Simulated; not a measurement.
Cost and result for the atomization energy of CH$_{6}$AsNO (`OCN[AsH2]`) (10 atoms, 9 bonds).

```json
{"atom": "O1", "x (Å)": "0.0397", "y (Å)": "1.2144", "z (Å)": "1.6766"}
{"atom": "C2", "x (Å)": "-0.3593", "y (Å)": "0.3367", "z (Å)": "0.6622"}
{"atom": "N3", "x (Å)": "0.7863", "y (Å)": "-0.1750", "z (Å)": "-0.0505"}
{"atom": "As4", "x (Å)": "0.5197", "y (Å)": "-1.1245", "z (Å)": "-1.6167"}
{"atom": "H5", "x (Å)": "0.6030", "y (Å)": "1.8797", "z (Å)": "1.2681"}
{"atom": "H6", "x (Å)": "-0.9465", "y (Å)": "-0.4420", "z (Å)": "1.1664"}
{"atom": "H7", "x (Å)": "-1.0093", "y (Å)": "0.8268", "z (Å)": "-0.0760"}
{"atom": "H8", "x (Å)": "1.3976", "y (Å)": "-0.6901", "z (Å)": "0.5722"}
{"atom": "H9", "x (Å)": "-0.2252", "y (Å)": "0.0014", "z (Å)": "-2.3262"}
{"atom": "H10", "x (Å)": "-0.8061", "y (Å)": "-1.8275", "z (Å)": "-1.2760"}
```

Total charge 0; spin multiplicity 1. Correlated methods include outer-core shells of As, which these sets cover unevenly. Scalar relativity is left out up to krypton. The structure was optimised at the PBE0-D4/def2-TZVP level. It is one conformer, not always the lowest. Program: an electronic-structure code. All runs use 4 threads of an AMD EPYC 7R43 on a shared host. Times are those of one run each, without the atoms' runs, and a repeat can differ threefold. Electronic energies, without spin–orbit coupling; frozen cores. CCSD(T)/CBS adds CCSD(T) − MP2 in def2-TZVPP to the MP2 limit, and its time is that of the two runs behind it. T1 = 0.011. With those shells the extrapolation isn't a true limit. B3LYP takes the VWN-RPA correlation (the form of Gaussian; ORCA's B3LYP/G).

CCSD(T)/CBS is a level of theory with its own doubt, some kJ/mol a heavy atom from the limit and from the frozen cores, so smaller differences don't rank the functionals.

```
                             level  functions  wall time  atomization (kJ/mol)  difference from CCSD(T)/CBS  per bond
   PBE-D4/def2-TZVPP (with forces)        225      1.8 s                3370.8                         82.4       9.2
                PBE0-D4/def2-TZVPP        225      1.9 s                3278.9                         -9.5      -1.1
r2SCAN-D4/def2-TZVPP (with forces)        225        3 s                3277.6                        -10.8      -1.2
 B3LYP-D4/def2-TZVPP (with forces)        225      3.1 s                3303.3                         14.9       1.7
                 B2PLYP/def2-TZVPP        225      3.6 s                3250.1                        -38.3      -4.3
                ωB97X-V/def2-TZVPP        225      4.8 s                3314.9                         26.5       2.9
  ωB97M-V/def2-TZVPP (with forces)        225        7 s                3297.3                          8.9       1.0
                    MP2/def2-QZVPP        440       16 s                3273.6                        -14.8      -1.6
                CCSD(T)/def2-TZVPP        225      100 s                3187.0                       -101.4     -11.3
                 CCSD(T)/CBS(def2)          –      2 min                3288.4                          0.0       0.0
```

In def2-TZVPP, CCSD(T) changes the Hartree–Fock value by +1032.1 kJ/mol (the triples alone add +57.6 kJ/mol) and MP2 changes it by +1058.6 kJ/mol; breaking electron pairs costs correlation energy, which Hartree–Fock lacks. The D4 term adds +28.7 kJ/mol with B3LYP and +14.9 kJ/mol with PBE0; it sums over pairs of atoms, weighted by their polarisabilities, and B3LYP, whose exchange is more repulsive, gets the larger term. From PBE to PBE0 (25 % exact exchange), in def2-TZVPP and without D4, the atomization energy moves by −89.0 kJ/mol: exact exchange takes away binding that semilocal exchange gives to molecules.
